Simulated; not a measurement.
Consider the ligand exchange at the Sn–O bond: `[OH][SnH2][F]` + `N=C=O` → `O=C=[N][SnH2][F]` + H₂O.

Calculated with an electronic-structure code (gas phase, PBE0-D4/def2-TZVP geometries, no zero-point term in ΔE). CCSD(T)/CBS is the MP2 limit (def2-TZVPP, def2-QZVPP) plus CCSD(T) − MP2 in def2-TZVPP, frozen cores. This one scheme is used for every species. DFT in def2-TZVPP. def2 core potentials past Kr. For Sn outer-core shells are correlated without core-valence functions, which leaves a few kJ/mol of doubt a bond. One conformer a species, not always the lowest.

Problem. Is it downhill or uphill in electronic energy at CCSD(T)/CBS, and by how much? (Estimate.)

Solution. The program gave: Downhill: ΔE = -0.27 eV.

Problem. What do these levels give: ωB97X-V, ωB97M-V, BLYP, CAM-B3LYP, MP2/def2-SVP, HF/CBS(def2)? (Estimate.)

Solution. Computed: ωB97X-V -0.22, ωB97M-V -0.22, BLYP -0.09, CAM-B3LYP -0.18, MP2/def2-SVP -0.27, HF/CBS(def2) -0.34 eV.

Largest T1 diagnostic among the species: 0.018.

From PBE to PBE0 (25 % exact exchange), in def2-TZVPP and without D4, ΔE moves by −0.09 eV. Leaving LDA and LC-ωPBE aside and taking each functional with its dispersion term where it has one, the values, not all of them listed here, spread over 0.15 eV, from BHLYP-D4 to BLYP-D4. In def2-TZVPP, CCSD(T) changes the Hartree–Fock value by +0.06 eV (the triples alone add +0.01 eV) and MP2 changes it by +0.04 eV.

Wall times of runs on species here (3 to 7 atoms): BLYP-D4/def2-TZVPP single point (4 runs), 0.2 to 1.3 s each; wB97X-V/def2-TZVPP single point (4 runs), 0.5 to 3.8 s each; wB97M-V/def2-TZVPP single point (4 runs), 0.55 to 5 s each; PBE0-D4/def2-TZVP vibrational analysis (4 runs), 0.8 to 58 s each. They ran on 2 to 4 threads of AMD EPYC 7R13 (where recorded). Some hosts were shared, and the program was a development build.
